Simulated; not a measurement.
Reactions of `NB([SiH3])C[SiH3]`.

Gas-phase electronic energies from the program, PBE0-D4/def2-TZVP geometries. CCSD(T)/CBS is the MP2 limit (def2-TZVPP, def2-QZVPP) plus CCSD(T) − MP2 in def2-TZVPP, frozen cores. This one scheme is used for every species. Functionals use def2-TZVPP. For Br, Ga, Se outer-core shells are correlated without core-valence functions, which leaves a few kJ/mol of doubt a bond. Scalar relativity is left out up to krypton. One conformer a species, not always the lowest.

| reaction | PBE0-D4 (kJ/mol) | B2PLYP (kJ/mol) | CCSD(T)/CBS(def2) (kJ/mol) |
| --- | --- | --- | --- |
| `NB([SiH3])C[SiH3]` + `CC[SeH]` → `CB(N)[SiH3]` + `[SiH3]CC[SeH]` | 16 | 14 | 15 |
| `NB([SiH3])C[SiH3]` + CH₄ → `CB(N)C[SiH3]` + SiH₄ | -7 | -15 | -13 |
| `NB([SiH3])C[SiH3]` → `CBN([SiH3])[SiH3]` | -68 | -87 | -87 |
| `NB([SiH3])C[SiH3]` + H₂ → `CB(N)[SiH3]` + SiH₄ | -14 | -24 | -13 |
| `NB([SiH3])C[SiH3]` → `B[SiH2][SiH](C)N` | 108 | 113 | 109 |
| `NB([SiH3])C[SiH3]` + `F[SiH2]N[SiH3]` → `F[SiH2]N([SiH3])[SiH3]` + `CB(N)[SiH3]` | -42 | -46 | -47 |
| `NB([SiH3])C[SiH3]` + H–F → `NB([SiH3])CF` + SiH₄ | 95 | 83 | 101 |
| `NB([SiH3])C[SiH3]` + `N[SiH]1C[SiH2]1` → `N[Si@@H]1[SiH2][C@H]1[SiH3]` + `CB(N)[SiH3]` | -20 | -21 | -23 |
| `NB([SiH3])C[SiH3]` + `[OH][GaH][Br]` → `[SiH3][O][GaH][Br]` + `CB(N)[SiH3]` | -82 | -97 | -92 |
| `NB([SiH3])C[SiH3]` + `CC(N)S` → `CC(S)N[SiH3]` + `CB(N)[SiH3]` | -44 | -52 | -48 |

Largest T1 diagnostic: 0.014, for `B[SiH2][SiH](C)N`.

Wall-clock times of runs on species here (2 to 15 atoms): PBE0-D4/def2-TZVPP single point (20 runs), 0.05 to 9.5 s each on 2 to 4 threads, plus one NVIDIA H100 GPU for one of the runs; CCSD(T)/def2-TZVPP single point (20 runs), 0.1 s to 13 min each on 2 to 4 threads, plus one NVIDIA H100 GPU for 2 of the runs. They ran on various AMD EPYC, Arm Neoverse and Intel Xeon processors (where recorded). Some hosts and some GPUs were shared with other jobs. The program was a development build.
